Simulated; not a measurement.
Ionisation ladder of samarium, from Sm to Sm21+. Each ion is in the ground configuration listed by NIST, and IE = E(next ion) - E(this ion). Method: Dirac Kohn-Sham, BLYP, spin-unpolarised, spherical densities, finite nucleus; open shells fill j = l - 1/2 first; Fermi nuclear charge, rms radius 5.0819 fm; computed with a radial shooting solver on a logarithmic mesh with Libxc functionals.

species          configuration  E (hartree)  IE, Delta-SCF (eV)  -e(HOMO) (eV)   HOMO  <r> HOMO (bohr)  IE, NIST (eV)       kind  error (eV)
Sm                [Xe] 4f6 6s2  -10434.6849               5.882          2.334  4f5/2             1.02          5.644       exp.      +0.238
Sm+               [Xe] 4f6 6s1  -10434.4688              11.195          8.441  6s1/2             3.89          11.08  semi-emp.      +0.117
Sm2+                  [Xe] 4f6  -10434.0574              23.763         15.668  4f5/2            0.991           23.6  semi-emp.      +0.213
Sm3+                  [Xe] 4f5  -10433.1841              41.917         32.385  4f5/2            0.903           41.6  semi-emp.      +0.277
Sm4+                  [Xe] 4f4  -10431.6437              62.537         51.855  4f5/2            0.844           62.7  semi-emp.      -0.163
Sm5+                  [Xe] 4f3  -10429.3455              92.286         73.566  4f5/2            0.799             87     theory      +5.286
Sm6+     [Kr] 4d10 4f4 5s2 5p4  -10425.9541              99.269         84.086  4f5/2            0.815            103     theory      -3.731
Sm7+     [Kr] 4d10 4f4 5s2 5p3  -10422.3060              114.44         101.23  4f5/2            0.803            118     theory        -3.6
Sm8+     [Kr] 4d10 4f4 5s2 5p2  -10418.1006              135.71         119.00  4f5/2            0.790            141     theory        -5.3
Sm9+     [Kr] 4d10 4f4 5s2 5p1  -10413.1133              152.23         137.86  4f5/2            0.778            158     theory        -5.8
Sm10+        [Kr] 4d10 4f4 5s2  -10407.5189              170.82         157.29  4f5/2            0.766            179     theory        -8.2
Sm11+        [Kr] 4d10 4f3 5s2  -10401.2415              198.92         184.61  4f5/2            0.736            208     theory        -9.1
Sm12+        [Kr] 4d10 4f2 5s2  -10393.9312              228.55         213.49  4f5/2            0.710            237     theory        -8.5
Sm13+        [Kr] 4d10 4f1 5s2  -10385.5322              257.37         243.85  4f5/2            0.687            257     theory        +0.4
Sm14+        [Kr] 4d10 4f1 5s1  -10376.0740              277.06         266.95  4f5/2            0.679            276     theory        +1.1
Sm15+            [Kr] 4d10 4f1  -10365.8921              307.02         290.54  4f5/2            0.672          306.5  semi-emp.        +0.5
Sm16+                [Kr] 4d10  -10354.6094              473.87         456.39  4d5/2            0.625            474     theory        -0.1
Sm17+                 [Kr] 4d9  -10337.1950              509.28         491.46  4d5/2            0.617            506     theory        +3.3
Sm18+                 [Kr] 4d8  -10318.4792              545.37         527.22  4d5/2            0.609            543     theory        +2.4
Sm19+                 [Kr] 4d7  -10298.4371              582.12         563.64  4d5/2            0.602            581     theory        +1.1
Sm20+                 [Kr] 4d6  -10277.0445              619.52         600.71  4d5/2            0.594            617     theory        +2.5
Sm21+                 [Kr] 4d5  -10254.2777              657.55         638.43  4d5/2            0.587            658     theory        -0.5

Reference values: NIST Atomic Spectra Database (exp. = measured, semi-emp. = semi-empirical, theory = theoretical value adopted there). Errors are taken from the NIST values before rounding. The ionisation energy per charge of the ion left behind rises most, in proportion, at Sm16+ ([Kr] 4d10), from 19.189 to 27.875 eV. Against the entries that are not theoretical the mean signed error is +1.1 % and the largest +4.2 %. Spin polarisation and multiplet splitting are left out, so open shells lie too high by an amount that depends on their filling.

Beside tabulated values, note that spin-unpolarised runs miss the spin-polarisation part of the exchange energy of open shells.

Cost: 23 timed runs behind this took 0.11 to 5.4 s of wall time each (median 0.14 s), on one thread (processor not recorded).
